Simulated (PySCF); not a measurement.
A database entry of computed molecular properties. Lists by class give the value and the number of equivalent atoms.

```json
{
 "name": "ZnMeH",
 "formula": "CH4Zn",
 "smiles": "[H][Zn][CH3]",
 "charge": 0,
 "multiplicity": 1,
 "geometry_level": "PBE0-D3(BJ)/def2-SVP",
 "atoms_angstrom": [
  ["Zn", -0.009, 0.007, -1.239],
  ["C", 0.003, 0.0, 0.704],
  ["H", -0.446, 0.917, 1.119],
  ["H", 1.03, -0.072, 1.099],
  ["H", -0.565, -0.856, 1.107],
  ["H", -0.012, 0.004, -2.79]
 ],
 "electronic_structure_code": "PySCF",
 "results": {
  "PBE0-D3(BJ)/def2-SVP geometry optimisation, gas phase": {
   "point_group": "C3v",
   "rotational_constants_GHz": [158.808, 9.091, 9.091]
  },
  "PBE0/def2-SVPD ground state, ΔSCF and vertical TDDFT (core frozen in the response)": {
   "dipole_D": 0.47,
   "homo_eV": -7.52,
   "lumo_eV": -0.29,
   "S1_eV": 5.84,
   "strongest_line_of_15_singlets_degenerate_states_summed_eV": 8.02,
   "T1_tda_eV": 5.52,
   "polarisability_au": 40.5,
   "vertical_ip_eV": 9.83,
   "r2_bohr2_about_centre_of_nuclear_charge": 186.7,
   "singlets_eV_and_f": [
    [5.84, 0.002],
    [5.84, 0.002],
    [6.98, 0.289],
    [8.02, 0.257],
    [8.02, 0.257],
    [8.47, 0.109],
    [8.69, 0.095],
    [8.99, 0.021],
    [9.07, 0.0],
    [9.09, 0.0],
    [9.09, 0.0],
    [9.38, 0.047],
    [9.39, 0.048],
    [9.52, 0.247],
    [9.64, 0.09]
   ],
   "triplets_tda_eV": [5.52, 5.52, 5.93, 6.8]
  },
  "B3LYP/pcSseg-1 (pcSseg-2 on Zn) ground state and GIAO shieldings, non-relativistic": {
   "shift_vs_computed_TMS_C_by_class_ppm": [
    [-11.0, 1]
   ],
   "shift_vs_computed_TMS_H_by_class_ppm": [
    [4.41, 1],
    [-0.33, 3]
   ]
  },
  "PBE/pcJ-1 Zn:pcSseg-1 indirect spin-spin coupling, non-relativistic, gas phase": {
   "largest_one_bond_couplings_by_class_Hz": [
    ["13C–1H", 120.2, 3]
   ]
  }
 }
}
```

The dipole matches unit charges of opposite sign 0.10 Å apart (1 e·Å = 4.8032 D). The rotational constants are those of a prolate symmetric top.

Wall-clock times with 6 atoms in the input: B3LYP/pcSseg-1 Zn:pcSseg-2 NMR shielding, 3.2 s; PBE0-D3(BJ)/def2-SVP geometry optimisation, 3.5 s; PBE/pcJ-1 Zn:pcSseg-1 indirect spin-spin coupling, 5.2 s; TDDFT PBE0/def2-SVPD, 6 s. They ran on one thread (processor not recorded). The times give a sense of scale, and aren't a controlled comparison.
